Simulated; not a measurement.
Values are calculated unless marked as measured or tabulated.
Species: Cf4+. Configuration: [Hg] 5f8 6p5.75 7p0.25 (fractional occupations, a model configuration).

Code: a radial shooting solver on a logarithmic mesh with Libxc functionals. Model: scalar-relativistic Kohn-Sham, PW91, spin-unpolarised, spherical densities, point nucleus.

Energy parts (hartree):
| part | energy |
|---|---|
| total | -32944.7162 |
| kinetic | 40018.8613 |
| electron-nucleus | -84407.7101 |
| Hartree | 11975.1045 |
| exchange-correlation | -530.9719 |

Orbitals (lengths in bohr, moments of r in powers of bohr):
orbital  occ.  eigenvalue (hartree)      <r^2>
1s          2             -4994.032  0.0002169
2s          2             -958.5168   0.003215
2p          6             -776.0623   0.002991
3s          2             -248.1573    0.02063
3p          6             -198.3141    0.02278
3d         10             -159.5812    0.01908
4s          2             -66.82917    0.09394
4p          6             -50.61165     0.1119
4d         10             -35.86594     0.1211
4f         14             -20.76575     0.1158
5s          2             -16.61548     0.3866
5p          6             -11.44901     0.4974
5d         10              -6.44170     0.6709
6s          2              -3.73847      1.786
6p       5.75              -2.45722      2.668
5f          8              -1.85691      1.376
7p       0.25              -0.94512      12.92

The highest occupied level is 7p at -25.718 eV. The density falls to 0.001 e/bohr^3 at r = 3.50 bohr. Summed over all electrons, <r^2> = 47.70 bohr^2, which gives a Langevin (diamagnetic) susceptibility term of -37.8 x 10^-6 cm^3/mol.

Timing: the calculation behind this took 0.22 s of wall time on one thread (processor not recorded).
